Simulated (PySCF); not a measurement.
# A search over the determinants of SiAt⁺

Unrestricted PBE0; Si cc-pV(D+d)Z, At cc-pVDZ-PP with ECP60; scalar-relativistic core potentials (PySCF 2.14). Outer shells of the fragments: Si+ 3s2 3p1; At 5d10 6s2 6p5.

Followed along the bond (rough minima from three points):

```tsv
2Ms+1	unpaired	⟨S²⟩ at the start	R at minimum (Å)	Te (eV)
1	none	0.00	2.42	0.00
3	π ↑↑	2.01	none in the scan	≤ 2.39
```

Solutions found at the starting distance of 2.640 Å, counted from the lowest of them; the search is not exhaustive and high or unbound solutions are not listed, so other states can lie among these:

| 2Ms+1 | unpaired | term | E (eV) | ⟨S²⟩ | ⟨Lz²⟩ | μ (D) |
| --- | --- | --- | --- | --- | --- | --- |
| 1 | none | ¹Σ⁺ | 0.00 | 0.00 | 0.00 | -6.68 |
| 3 | π ↑↑ | mixed | 2.17 | 2.01 | 2.01 | -3.50 |
| 3 | π ↑↑ | mixed | 2.36 | 2.01 | 2.01 | -3.66 |
| 1 | π ↑↓ | mixed | 2.38 | 1.01 | 2.01 | -3.70 |
| 3 | σ ↑, π ↑ | ³Π | 2.54 | 2.01 | 1.01 | -5.83 |
| 1 | σ ↓, π ↑ | mixed | 2.86 | 1.02 | 1.01 | -5.55 |
| 3 | σ ↑, π ↑ | ³Π | 4.48 | 2.00 | 1.01 | -4.80 |
| 1 | σ ↓, π ↑ | mixed | 4.60 | 1.01 | 1.01 | -4.91 |
| 3 | σ ↑↑ | ³Σ⁺ | 4.61 | 2.01 | 0.00 | -6.42 |
| 1 | σ ↓, π ↑↑↓ | mixed | 5.97 | 2.02 | 3.02 | -1.34 |

A term symbol is given only where ⟨S²⟩ and ⟨Lz²⟩ are close to those of a pure state; real π, δ and φ orbitals otherwise mix terms. A positive dipole points towards At; it is taken about the centre of mass and depends on that origin.

Spin–orbit coupling is left out, which matters for elements this heavy, above all for dissociation energies. Counting both spins, an empty level lies below a filled one in some of these solutions, because spin and occupation are held.

Time and hardware: the PySCF run behind this (2 atoms in its input) took 7.1 s (wall time) on one thread (processor not recorded).
